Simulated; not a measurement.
Input (CCSD(T)/def2-TZVPPD):
A basis named .json is the Basis Set Exchange file of that set.

Input:
```yaml
crystal:
  periodic: [false, false, false]
  atoms:
    - {symbol: Be, position_ang: [-0.00244410, 0.49155060, -0.08914113]}
    - {symbol: F, position_ang: [1.18983741, -0.20123978, -0.52014940]}
    - {symbol: F, position_ang: [-1.18875115, -0.01722715, 0.55976768]}
basis:
  gaussian:
    orbitals: def2-TZVPPD.json
total_charge: -1
magnetization: {spin_polarized: true, initial_magnetization: 1}
correlation: {method: ccsd_t, electrons: outside_noble_gas}
```

Output:

```
Functional definition: HF
integrals: 0.18 GiB planned
691 factors; integrals over basis functions are off by at most 4.2e-4 eV
mean field: 0.21 GiB planned
mean field evaluation 1: about -5815.3140 eV, gradient 1.2e1 eV
mean field evaluation 2: about -5815.3202 eV, gradient 1.2e1 eV
mean field evaluation 4: about -5816.4675 eV, gradient 2.0e0 eV
mean field evaluation 8: about -5816.5381 eV, gradient 9.6e-2 eV
mean field evaluation 16: about -5816.5118 eV, gradient 9.1e-1 eV
mean field evaluation 32: about -5814.8789 eV, gradient 4.6e-4 eV
mean field evaluation 64: about -5814.8739 eV, gradient 4.4e-2 eV
mean field -5816.53829015 eV, -213.7538395719 hartree, gradient 3.8e-6 eV, S^2 0.750683; 3 other end points of the search recorded, 0 dependent functions left out
determinant -5816.53829015 eV, -213.7538395719 hartree, with singles and doubles -5831.61983248 eV, -214.3080760298 hartree
determinant -5814.87893993 eV, -213.6928595761 hartree, with singles and doubles -5829.89312109 eV, -214.2446205567 hartree
determinant -5814.59248298 eV, -213.6823324772 hartree, with singles and doubles -5829.61675049 eV, -214.2344641242 hartree
determinant -5814.38297293 eV, -213.6746331249 hartree, with singles and doubles -5829.47749572 eV, -214.2293466058 hartree
3 core orbitals not correlated
reference -5816.53829015 eV, -213.7538395719 hartree; 9, 8 occupied and 90, 91 virtual orbitals, 691 factors
second order -15.17283889 eV of doubles, -0.00000000 eV of singles
coupled cluster: 0.60 GiB planned
cycle   1  -15.10423043 eV  change    -1.6e0 eV  update   2.9e-2
cycle   2  -15.14350913 eV  change   -3.9e-2 eV  update   8.6e-3
cycle   3  -15.14588970 eV  change   -2.4e-3 eV  update   5.5e-3
cycle   4  -15.14652033 eV  change   -6.3e-4 eV  update   2.2e-3
cycle   5  -15.14653253 eV  change   -1.2e-5 eV  update   9.7e-4
cycle   6  -15.14700810 eV  change   -4.8e-4 eV  update   4.5e-4
cycle   7  -15.14718764 eV  change   -1.8e-4 eV  update   1.6e-4
cycle   8  -15.14710345 eV  change    8.4e-5 eV  update   5.2e-5
cycle   9  -15.14707623 eV  change    2.7e-5 eV  update   2.0e-5
cycle  10  -15.14707512 eV  change    1.1e-6 eV  update   7.6e-6
perturbative correction -0.44317744 eV, -0.0162864704 hartree
Total energy: -5832.12854271 eV, -214.3267707857 hartree
```
